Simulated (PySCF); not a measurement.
Compound: C9H9NS.
SMILES with atom numbers: `[CH3:1][CH2:2][c:3]1[cH:4][cH:5][c:6]2[s:7][cH:8][n:9][c:10]2[cH:11]1` (hydrogens: H12, H13, H14 on C1; H15, H16 on C2; H17 on C4; H18 on C5; H19 on C8; H20 on C11)

The same species was optimised twice, with GFN2-xTB and with PBE0-D3(BJ)/def2-SVP (PySCF), and the same property calculations (PySCF, gas phase) were run on both structures.

```json
{"coordinate": "C8–N9 (Å)", "GFN2-xTB": "1.272", "PBE0-D3(BJ)/def2-SVP": "1.287", "change": "+0.015"}
{"coordinate": "C3–C4 (Å)", "GFN2-xTB": "1.399", "PBE0-D3(BJ)/def2-SVP": "1.412", "change": "+0.013"}
{"coordinate": "C5–C6 (Å)", "GFN2-xTB": "1.384", "PBE0-D3(BJ)/def2-SVP": "1.397", "change": "+0.013"}
{"coordinate": "N9–C10 (Å)", "GFN2-xTB": "1.367", "PBE0-D3(BJ)/def2-SVP": "1.378", "change": "+0.011"}
{"coordinate": "C10–C11 (Å)", "GFN2-xTB": "1.391", "PBE0-D3(BJ)/def2-SVP": "1.402", "change": "+0.011"}
{"coordinate": "C3–C11 (Å)", "GFN2-xTB": "1.382", "PBE0-D3(BJ)/def2-SVP": "1.390", "change": "+0.008"}
{"coordinate": "C4–C5 (Å)", "GFN2-xTB": "1.380", "PBE0-D3(BJ)/def2-SVP": "1.387", "change": "+0.007"}
{"coordinate": "C2–C3 (Å)", "GFN2-xTB": "1.502", "PBE0-D3(BJ)/def2-SVP": "1.506", "change": "+0.004"}
{"coordinate": "C1–C2 (Å)", "GFN2-xTB": "1.530", "PBE0-D3(BJ)/def2-SVP": "1.526", "change": "-0.004"}
{"coordinate": "C6–S7 (Å)", "GFN2-xTB": "1.739", "PBE0-D3(BJ)/def2-SVP": "1.736", "change": "-0.003"}
{"coordinate": "S7–C8 (Å)", "GFN2-xTB": "1.752", "PBE0-D3(BJ)/def2-SVP": "1.749", "change": "-0.003"}
{"coordinate": "C6–C10 (Å)", "GFN2-xTB": "1.413", "PBE0-D3(BJ)/def2-SVP": "1.415", "change": "+0.002"}
{"coordinate": "C1–C2–C3 (°)", "GFN2-xTB": "110.4", "PBE0-D3(BJ)/def2-SVP": "112.6", "change": "+2.2"}
{"coordinate": "C8–N9–C10 (°)", "GFN2-xTB": "111.6", "PBE0-D3(BJ)/def2-SVP": "110.6", "change": "-1.0"}
{"coordinate": "C6–S7–C8 (°)", "GFN2-xTB": "87.8", "PBE0-D3(BJ)/def2-SVP": "88.4", "change": "+0.6"}
{"coordinate": "C6–C10–N9 (°)", "GFN2-xTB": "114.3", "PBE0-D3(BJ)/def2-SVP": "115.0", "change": "+0.7"}
{"coordinate": "C4–C3–C11 (°)", "GFN2-xTB": "119.7", "PBE0-D3(BJ)/def2-SVP": "119.2", "change": "-0.5"}
{"coordinate": "N9–C10–C11 (°)", "GFN2-xTB": "126.0", "PBE0-D3(BJ)/def2-SVP": "125.5", "change": "-0.5"}
{"coordinate": "C2–C3–C11 (°)", "GFN2-xTB": "120.4", "PBE0-D3(BJ)/def2-SVP": "120.9", "change": "+0.5"}
{"coordinate": "C3–C11–C10 (°)", "GFN2-xTB": "119.6", "PBE0-D3(BJ)/def2-SVP": "120.0", "change": "+0.4"}
{"coordinate": "C1–C2–C3–C4 (°)", "GFN2-xTB": "-88", "PBE0-D3(BJ)/def2-SVP": "-84", "change": "+4"}
```

Rotational constants: A = 2609, B = 597.8, C = 510.2 MHz (GFN2-xTB) against A = 2604, B = 587.2, C = 501.9 MHz (PBE0-D3(BJ)/def2-SVP). Point groups within 0.08 Å: C1 and C1. Atoms that the bonding makes alike are paired by their places after alignment.

On the GFN2-xTB structure: HOMO (eV) -6.82 [PBE0/pcSseg-1]; LUMO (eV) -1.10 [PBE0/pcSseg-1]; dipole (D) 1.37 [PBE0/pcSseg-1]; GIAO shielding of C1 (ppm) 164.1 [PBE0/pcSseg-1]; GIAO shielding of C2 (ppm) 151.7 [PBE0/pcSseg-1]; GIAO shielding of C3 (ppm) 37.3 [PBE0/pcSseg-1]; GIAO shielding of C4 (ppm) 56.2 [PBE0/pcSseg-1]; GIAO shielding of C5 (ppm) 59.7 [PBE0/pcSseg-1]; GIAO shielding of C6 (ppm) 46.0 [PBE0/pcSseg-1]; GIAO shielding of S7 (ppm) 268.3 [PBE0/pcSseg-1]; GIAO shielding of C8 (ppm) 30.4 [PBE0/pcSseg-1].

**Question.** What do these properties become on the PBE0-D3(BJ)/def2-SVP structure?

**Answer.** 
```
                                    property          level  on GFN2-xTB  on PBE0-D3(BJ)/def2-SVP  change
                                   HOMO (eV)  PBE0/pcSseg-1        -6.82                    -6.83   -0.01
                                   LUMO (eV)  PBE0/pcSseg-1        -1.10                    -1.14   -0.04
                                  dipole (D)  PBE0/pcSseg-1         1.37                     1.41   +0.04
energy, GFN2-xTB geometry as zero (kcal/mol)  PBE0/pcSseg-1          0.0                     -0.7    -0.7
                  GIAO shielding of C1 (ppm)  PBE0/pcSseg-1        164.1                    163.0    -1.1
                  GIAO shielding of C2 (ppm)  PBE0/pcSseg-1        151.7                    150.9    -0.8
                  GIAO shielding of C3 (ppm)  PBE0/pcSseg-1         37.3                     35.9    -1.4
                  GIAO shielding of C4 (ppm)  PBE0/pcSseg-1         56.2                     52.8    -3.4
                  GIAO shielding of C5 (ppm)  PBE0/pcSseg-1         59.7                     57.8    -1.9
                  GIAO shielding of C6 (ppm)  PBE0/pcSseg-1         46.0                     46.0     0.0
                  GIAO shielding of S7 (ppm)  PBE0/pcSseg-1        268.3                    264.6    -3.7
                  GIAO shielding of C8 (ppm)  PBE0/pcSseg-1         30.4                     26.9    -3.5
```

The heavy atoms differ by 0.036 Å rms after alignment (one structure mirrored). Among bonds between heavy atoms C8–N9 changes most (+0.015 Å). Changes are differences of the printed values. Neither structure is proved a minimum here.

Shape of the structure used: `[CH3:1][CH2:2][c:3]1[cH:4][cH:5][c:6]2[s:7][cH:8][n:9][c:10]2[cH:11]1`: C1–C2–C3–C4 -84°.

Wall-clock times with 20 atoms in the input: PBE0/pcSseg-1 NMR shielding (2 runs), 37 to 52 s each on 1 to 2 threads; PBE0-D3(BJ)/def2-SVP geometry optimisation, 1.9 min on 2 threads. They ran on AMD EPYC 9R45 (where recorded). Each time covers all that its run computed. Some hosts were shared with other jobs.
